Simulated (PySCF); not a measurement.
Compound: 7-methoxycoumarin, C10H8O3.
InChI=1S/C10H8O3/c1-12-8-4-2-7-3-5-10(11)13-9(7)6-8/h2-6H,1H3

Torsions of this conformer, `[CH3:1][O:2][c:3]1[cH:4][cH:5][c:6]2[cH:7][cH:8][c:9](=[O:10])[o:11][c:12]2[cH:13]1`: C1–O2–C3–C4 180°.

The closed-shell ground state was solved at several levels (PySCF, density fitting, gas phase, non-relativistic). Geometry: PBE0-D3(BJ)/def2-SVP, one conformer, isolated molecule.

```tsv
level	basis functions	HOMO (eV)	LUMO (eV)	gap (eV)	dipole (D)
B3LYP/pcJ-1	431	-6.37	-1.96	4.41	4.50
PBE0/pcSseg-1	261	-6.59	-1.81	4.78	4.47
```

(1) What might CAM-B3LYP/def2-SVPD (333 basis functions) give for the same quantities?

(2) Over all these levels, which gives the widest orbital gap and which the narrowest?

(3) How far do the dipole and the HOMO energy spread over the levels?

## Answers

(1) HOMO -7.71 eV, LUMO -0.81 eV, gap 6.90 eV, dipole 4.61 D.

(2) CAM-B3LYP/def2-SVPD (range-separated hybrid) has the widest, 6.90 eV, and B3LYP/pcJ-1 (global hybrid, 20 % exact exchange) the narrowest, 4.41 eV. Functional and basis both differ between the two, so the spread mixes both effects.

(3) The dipole runs from 4.47 to 4.61 D (mean 4.53 D) and the HOMO from -7.71 to -6.37 eV.

Wall times with 21 atoms in the input: PBE0/pcSseg-1 NMR shielding, 70 s; B3LYP/pcJ-1 indirect spin-spin coupling, 2.7 min; TDDFT CAM-B3LYP/def2-SVPD, 2.8 min. They ran on one thread of Intel Xeon Platinum 8488C. The times give a sense of scale, and aren't a controlled comparison. The hosts were shared with other jobs, which can slow a run.
